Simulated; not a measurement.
Mt I, 109 electrons, occupied as [Hg] 5f14 6p5 6d7 7s2 7p1 (a chosen configuration; the ground configuration is not known). Method: Dirac Kohn-Sham, revPBE, spin-unpolarised, spherical densities, finite nucleus; open shells fill j = l - 1/2 first; Fermi nuclear charge, rms radius 6.02 fm (estimated from 0.836 A^(1/3) + 0.57 fm); computed with a radial shooting solver on a logarithmic mesh with Libxc functionals.

X-ray form factor f0, the Fourier transform of the density (f0(0) = 109):

sin(theta)/lambda (1/angstrom)  f0 (electrons)
0.05                                   107.456
0.1                                    103.516
0.15                                    98.455
0.2                                     93.173
0.25                                    88.078
0.3                                     83.290
0.4                                     74.633
0.5                                     67.100
0.6                                     60.625
0.8                                     50.493
1                                       43.236
1.25                                    36.698
1.5                                     31.700
2                                       23.867

The run behind this needed 0.29 s of wall time on one thread (processor not recorded).
